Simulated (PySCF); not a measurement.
trifluoromethane (CHF₃), singlet, at a GFN2-xTB geometry. Base run: B3LYP/def2-SV(P) (PySCF).

Input for PySCF:
```python
from pyscf import gto, scf, dft

mol = gto.Mole()
mol.atom = '''
    C     0.00184574    0.00147866    0.33702587
    H     0.00789083    0.00632154    1.44084271
    F     0.02727377    1.24268325   -0.13386700
    F     1.06198689   -0.64643979   -0.13124532
    F    -1.09136790   -0.59793163   -0.11966522
'''
mol.basis = 'def2-sv(p)'
mol.verbose = 4
mol.build()

mf = dft.RKS(mol)
mf.xc = 'b3lyp'
mf.kernel()
mo_i, mo_e, stable_i, stable_e = mf.stability(internal=True, external=True, return_status=True, nroots=6, tol=1e-6)
print('internally stable:', stable_i, ' externally stable:', stable_e)
if not stable_e:
    umf = mf.to_uhf() if not hasattr(mf, 'xc') else mf.to_uks()
    umf.scf_summary = {}
    umf.kernel(umf.make_rdm1(mo_e, umf.mo_occ))
```

The bond that is stretched is that between atoms 4 and 1. A test that says stable can miss a lower solution.

Each row names what was changed in the base input (with any setting that the change needs).

| change | ΔE vs base (kcal/mol) | <S^2> | E after following the instability (Eh) | <S^2> there | HOMO-LUMO gap (eV) | stability test says | outcome |
|---|---|---|---|---|---|---|---|
| base | 0.000 | 0.000 | - | - | 12.81 | stable | converged |
| bond × 1.25 | 26.53 | 0.000 | - | - | 9.80 | stable | converged |
| bond × 1.5 | 66.1 | 0.000 | - | - | 5.94 | stable | converged |
| bond × 1.8 | 103.8 | 0.000 | -337.80880 | 0.00 | 3.57 | external instability | converged |
| bond × 2.2 | 136.3 | 0.000 | -337.75706 | 0.00 | 2.17 | external instability | converged |
| bond × 3.0 | - | - | - | - | - | - | not converged |

Where a bond breaks into two radicals, a solution with restricted orbitals usually stops being the lowest and lies too high; an unrestricted one lies lower at the price of spin contamination, which <S^2> shows.
